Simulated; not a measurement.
The same hydrogenolysis along the group F, Cl, Br.

Program: an electronic-structure code. Geometries: PBE0-D4/def2-TZVP. ΔE: electronic, gas phase. CCSD(T)/CBS is the MP2 limit (def2-TZVPP, def2-QZVPP) plus CCSD(T) − MP2 in def2-TZVPP, frozen cores. This one scheme is used for every species. Functionals use def2-TZVPP. For Br outer-core shells are correlated without core-valence functions, which leaves a few kJ/mol of doubt a bond. Scalar relativity is left out up to krypton. One conformer a species, not always the lowest.

| reaction | CCSD(T)/CBS(def2) (kJ/mol) |
| --- | --- |
| `COB(F)S` + H₂ → `COBF` + H₂S | ? |
| `COB(S)Cl` + H₂ → `COBCl` + H₂S | 43 |
| `COB(S)Br` + H₂ → `COBBr` + H₂S | 43 |

Question: Fill in the missing values. (Estimate.)

Answer: The calculation gave: `COB(F)S` + H₂ → `COBF` + H₂S: +36.5 kJ/mol.

Largest T1 diagnostic: 0.013, for `COBF`.

Wall-clock times of runs on species here: PBE0-D4/def2-TZVP vibrational analysis (6 runs), 0.15 s to 3 min each. They ran on 2 to 4 threads (processor not recorded). Development build of the program.
